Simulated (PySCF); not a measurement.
These 3 structures share the formula C4H8O3. The calculation used PBE0-D3(BJ)/def2-SVP geometry optimisation, gas phase in PySCF 2.14.0. Energies are electronic, without zero-point or thermal terms, for one conformer each. No frequencies were run at this level. Point groups hold within 0.08 Å.

Problem. Order them by energy at this level, lowest first, and give relative energies in kcal/mol.
A. `[CH3:1][CH2:2][O:3][C:4](=[O:5])[O:6][CH3:7]` with C1–C2–O3–C4 -81°, C2–O3–C4–O5 -3°, O3–C4–O6–C7 180°
B. `[CH3:1][O:2][CH2:3][CH2:4][C:5](=[O:6])[OH:7]` with C1–O2–C3–C4 180°, O2–C3–C4–C5 -179°, C3–C4–C5–O6 -4°, C4–C5–O7–H 179° (3-methoxypropanoic acid)
C. `[CH3:1][CH2:2][O:3][CH2:4][C:5](=[O:6])[OH:7]` with C1–C2–O3–C4 177°, C2–O3–C4–C5 -76°, O3–C4–C5–O6 169°, C4–C5–O7–H -179°

Solution. A (0.0), B (7.4), C (7.9).

As drawn, the highest has an O–H bond, which the lowest lacks. Neighbours under 2.5 kcal/mol apart (COCCC(=O)O and CCOCC(=O)O) can change places with a better method, another conformer or zero-point energy.

| SMILES | E (Eh) | E rel (kcal/mol) | dipole (D) | point group | A, B, C (MHz) |
| --- | --- | --- | --- | --- | --- |
| CCOC(=O)OC | -382.22910 | 0.0 | 0.34 | C1 | 7164, 1515, 1403 |
| COCCC(=O)O | -382.21733 | 7.4 | 0.38 | near Cs | 8686, 1122, 1013 |
| CCOCC(=O)O | -382.21651 | 7.9 | 1.44 | C1 | 6344, 1425, 1285 |

Timing: 3 timed runs behind this (PBE0-D3(BJ)/def2-SVP geometry optimisation; inputs of 15 atoms) took 63 s to 2 min of wall time each, on one thread (processor not recorded).
